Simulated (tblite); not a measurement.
Species: C8H14N2.
Numbering: `[CH:1]#[C:2][CH2:3][N:4]([CH3:5])/[N:6]=[C:7](\[CH3:8])[CH2:9][CH3:10]` (hydrogens: H11 on C1; H12, H13 on C3; H14, H15, H16 on C5; H17, H18, H19 on C8; H20, H21 on C9; H22, H23, H24 on C10)

Cartesian coordinates in Å at the GFN2-xTB level; atoms count from 1:
```xyz
24
C8H14N2 angstrom
C      2.4894   -0.0151   -2.0282
C      2.3365   -0.3933   -0.9025
C      2.0626   -0.7700    0.4746
N      1.1928    0.1791    1.1637
C      1.8620    1.3909    1.5852
N     -0.1047    0.3752    0.9238
C     -0.9529   -0.3319    0.3030
C     -0.7681   -1.6222   -0.4626
C     -2.3636    0.2022    0.3458
C     -2.7844    0.8027   -0.9960
H      2.6491    0.2877   -3.0201
H      1.6144   -1.7650    0.5068
H      3.0039   -0.8012    1.0343
H      2.3262    1.9206    0.7446
H      2.6330    1.1467    2.3186
H      1.1204    2.0396    2.0444
H     -1.6839   -1.8680   -0.9940
H      0.0388   -1.5425   -1.1897
H     -0.5499   -2.4464    0.2182
H     -3.0489   -0.6065    0.6133
H     -2.4175    0.9723    1.1154
H     -2.7386    0.0601   -1.7898
H     -3.8037    1.1785   -0.9375
H     -2.1249    1.6262   -1.2591
```

Level: GFN2-xTB in tblite, geometry and Hessian alike; calculated harmonic values, unscaled, isolated species. The method is semi-empirical: single wavenumbers can be off by several per cent or more. One conformer, not necessarily the lowest.

Harmonic wavenumbers (cm⁻¹): 40.3, 65.7, 82.5, 115.7, 153.3, 179.3, 185.8, 227.2, 236.5, 252.9, 281.1, 309.5, 369.8, 394.1, 418.3, 508.6, 524.4, 613.8, 641.4, 666.7, 812.5, 822.2, 868.8, 948.8, 968.9, 978.8, 992.3, 1028.3, 1040.7, 1080.7, 1097.4, 1106.7, 1144.4, 1195.5, 1224.5, 1247.1, 1274.2, 1300.2, 1330.4, 1388.1, 1400.7, 1408.2, 1428.7, 1471.0, 1473.5, 1487.1, 1495.2, 1501.5, 1505.2, 1508.8, 1735.6, 2280.2, 2909.5, 2929.2, 2954.1, 2976.6, 2979.2, 2985.5, 3004.6, 3015.9, 3027.1, 3031.4, 3040.9, 3042.7, 3052.4, 3391.5.

A = 1836, B = 861.2, C = 733.3 MHz; mass 138.116 u (most abundant isotopes); point group C1, symmetry number 1.

Question: What is the zero-point energy?

Answer: ½Σν̃ = 44577 cm⁻¹ = 533.25 kJ/mol.

Question: Give the ideal-gas entropy at 298.15 K and 1 bar in the rigid-rotor, harmonic-oscillator model (classical rotation).

Answer: Translation 170.32, rotation 125.55, vibration 163.91: S = 459.8 J/(mol K).

Question: And Cp and H(298.15 K) − H(0)?

Answer: Cp = 196.91 J/(mol K), of which vibrations give 163.65 (their classical limit is 66 R = 548.8); H(298.15 K) − H(0) = 35.58 kJ/mol without the zero-point energy, 25.67 from vibrations.

Question: Blend soft modes into free rotors: weight 1/[1 + (100 cm⁻¹/ν̃)⁴] for the oscillator and the rest for a rotor with moment μB/(μ + B), μ = h/(8π²ν), B = 10⁻⁴⁴ kg m². What vibrational entropy results?

Answer: 151.35 J/(mol K) in place of 163.91, which changes −T·S at 298.15 K by +3.75 kJ/mol.

Question: What must be added to the electronic energy to get the Gibbs energy at 298.15 K and 1 bar?

Answer: ZPE + [H(298.15 K) − H(0)] − T·S = 533.25 + 35.58 − 137.08 = 431.75 kJ/mol.

Hindered rotation and anharmonicity are outside this model. Other conformers, if any are populated, would add a mixing term that is left out. The structure is chiral; the term R ln 2 for an equal mix with its mirror image is left out.

Run time: the GFN2-xTB harmonic vibrations run behind this (24 atoms in its input) took 1.2 s on one thread of Arm Neoverse V1. The host was shared, so the time is rough.
